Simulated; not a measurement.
Input and output for CH$_{3}$F$_{2}$STa (`[CH3][Ta]([F])([F])=[S]`).

```yaml
crystal:
  periodic: [false, false, false]
  atoms:
    - {symbol: C, position_ang: [-0.883034, -0.149405, 0.701211]}
    - {symbol: Ta, position_ang: [0.749767, -0.000827, -0.531615]}
    - {symbol: F, position_ang: [1.956357, -1.268952, 0.001150]}
    - {symbol: F, position_ang: [0.367106, -0.141454, -2.410108]}
    - {symbol: S, position_ang: [1.697496, 2.111597, -0.350352]}
    - {symbol: H, position_ang: [-1.464018, -0.812261, 0.511440]}
    - {symbol: H, position_ang: [-0.572730, -0.025267, 1.646069]}
    - {symbol: H, position_ang: [-1.802492, 0.712192, 0.300134]}
basis:
  gaussian: {orbitals: ANO-RCC-VTZP, final_grid: {core_spheres: 5, valence_spheres: 4, degree: 11}}
hamiltonian: {xc: {name: wB97X}}
scf: {lower_state_search: full}
output: {forces: true}
```

```sh
$ dft run in.yaml --threads 4 --pin off --events-out ev --progress --plain --max-ram 10444MiB
```

It prints (some lines left out):

```
Functional definition: wB97X
2348 factors; their error is unknown
361 factors; integrals over basis functions are off by at most 1.2e-5 eV
mean field evaluation 1: about -442094.1849 eV, gradient 8.6e1 eV
mean field evaluation 2: about -442053.4408 eV, gradient 2.1e2 eV
mean field evaluation 4: about -442106.4846 eV, gradient 9.4e0 eV
mean field evaluation 8: about -442106.5350 eV, gradient 1.0e0 eV
mean field evaluation 16: about -442107.0196 eV, gradient 4.3e-3 eV
mean field -442107.01955198 eV, -16247.1332976345 hartree, gradient 4.9e-5 eV, S^2 0.000000; 2 other end points of the search recorded, 0 dependent functions left out
reference -442107.01948526 eV, -16247.1332951823 hartree; 58, 58 occupied and 212, 212 virtual orbitals, 2348 factors
Total energy: -442107.01948526 eV, -16247.1332951823 hartree
Relativity: scalar
Atom 0 at    -0.883034    -0.149405     0.701211 Å, force     1.943020    10.050649    -2.854794 eV/Å
Atom 1 at     0.749767    -0.000827    -0.531615 Å, force     2.402806     4.794014    -3.183628 eV/Å
Atom 2 at     1.956357    -1.268952     0.001150 Å, force     0.236459    -0.518799     0.325628 eV/Å
Atom 3 at     0.367106    -0.141454    -2.410108 Å, force     0.020284    -0.274997     1.969304 eV/Å
Atom 4 at     1.697496     2.111597    -0.350352 Å, force    -1.781920    -3.810067     0.101389 eV/Å
Atom 5 at    -1.464018    -0.812261     0.511440 Å, force    -6.538568    -9.286965    -1.642634 eV/Å
Atom 6 at    -0.572730    -0.025267     1.646069 Å, force     0.538779     0.611708     3.750794 eV/Å
Atom 7 at    -1.802492     0.712192     0.300134 Å, force     3.179141    -1.565543     1.533941 eV/Å
Dipole moment:    -0.644531    -0.629285     0.284954 e Å
```

Run time 42 s (4 threads of an Arm Neoverse V2 on a shared host); peak host memory 2 GiB.
